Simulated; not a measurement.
`O[SiH2][TeH]` + `[OH][AlH2]` → `O[SiH2][O][AlH2]` + H₂Te at 500 K and 1 bar (ligand exchange at the Si–Te bond).

Computed with an electronic-structure code on PBE0-D4/def2-TZVP structures; ΔE is electronic, products minus reactants. CBS: MP2 limit from def2 TZ/QZ plus the TZ coupled-cluster correction, frozen cores. This one scheme is used for every species. def2 core potentials past Kr. For Te outer-core shells are correlated without core-valence functions, which leaves a few kJ/mol of doubt a bond. Each species was taken in one conformer, which may not be the lowest.

```csv
species,CCSD(T)/CBS energy (Eh),H − E (kJ/mol),S (J/(mol·K))
`O[SiH2][TeH]`,-634.44375,137.5,378.1
`[OH][AlH2]`,-319.03157,95.7,286.7
`O[SiH2][O][AlH2]`,-684.59104,176.5,423.4
H₂Te,-268.91024,48.9,247.6
```

H − E and S are ideal-gas, rigid-rotor, harmonic terms from PBE0-D4/def2-TZVP, for one conformer and one mirror image of each species. 1 Eh = 2625.50 kJ/mol, R = 8.31446 J/(mol·K).

By hand: ΔE, ΔH, ΔS and ΔG.

ΔE = (-684.59104) + (-268.91024) − (-634.44375) − (-319.03157) = -0.02596 Eh = -68.2 kJ/mol. Δ(H − E) = 176.5 + 48.9 − 137.5 − 95.7 = -7.8, so ΔH = -76.0 kJ/mol. ΔS = 423.4 + 247.6 − 378.1 − 286.7 = 6.2 J/(mol·K). ΔG = -76.0 − 500 × (6.2)/1000 = -79.1 kJ/mol.

By hand: the equilibrium constant, and the temperature at which ΔG would vanish if ΔH and ΔS stayed fixed.

log₁₀ K = −ΔG/(RT ln 10) = 8.3. ΔH and −TΔS have one sign here, so there is no such temperature.

The number of gas molecules stays the same, so ΔS is small and ΔH decides. A doubt of 5 kJ/mol in ΔE shifts log₁₀ K by 0.5 here. Other conformers and mirror images would add mixing entropy, several J/(mol·K) or more a flexible species. Modes under 60 cm⁻¹, often nearly free rotors, make the harmonic entropy too high. These are equilibria of isolated gas molecules and say nothing of rates. Largest T1 diagnostic: 0.012 (customary marks: 0.02 for closed shells, 0.045 for open ones).

ΔS is within the doubt of such terms, so its sign, and with it that verdict, could turn.

Wall times of runs on species here (3 to 9 atoms): PBE0-D4/def2-TZVP relaxation (4 runs), 1.4 to 75 s each; PBE0-D4/def2-TZVP vibrational analysis (4 runs), 1.5 s to 2.1 min each. They ran on 2 threads of Arm Neoverse V1 (where recorded). Some hosts were shared with other jobs. The program was a development build.
